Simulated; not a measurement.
The numbers below are computed, except where a source is named.
Species: Al2+. Configuration: [Ne] 3s1.

Level of theory: scalar-relativistic Kohn-Sham, LDA (Slater exchange, Perdew-Zunger correlation), spin-unpolarised, spherical densities, finite nucleus; Fermi nuclear charge, rms radius 3.061 fm (a radial shooting solver on a logarithmic mesh with Libxc functionals).

Energy parts (hartree):
| part | energy |
|---|---|
| total | -240.83675 |
| kinetic | 241.05666 |
| electron-nucleus | -568.84194 |
| Hartree | 103.96007 |
| exchange-correlation | -17.01153 |

Orbitals (lengths in bohr, moments of r in powers of bohr):
| orbital | occ. | eigenvalue (hartree) | <1/r> |
|---|---|---|---|
| 1s | 2 | -56.06069 | 12.59 |
| 2s | 2 | -4.70923 | 2.335 |
| 2p | 6 | -3.32103 | 2.215 |
| 3s | 1 | -0.87962 | 0.6195 |
| 3p | 0 | -0.63917 | 0.5288 |
| 4s | 0 | -0.31895 | 0.2767 |

The highest occupied level is 3s at -23.936 eV. The density falls to 0.001 e/bohr^3 at r = 3.37 bohr. For comparison, the ionisation energy in NIST's Atomic Spectra Database is 28.448 eV (measured). In exact Kohn-Sham theory the highest level is minus the ionisation energy, but local and semilocal functionals leave it too shallow, through self-interaction and a potential that decays too fast; potentials with the right tail come closer. The electron density at the nucleus is 1489 e/bohr^3 (large components only).

Beside tabulated values, note that spin-unpolarised runs miss the spin-polarisation part of the exchange energy of open shells.

Timing: the run behind this took 0.05 s (wall time) on one thread (processor not recorded).
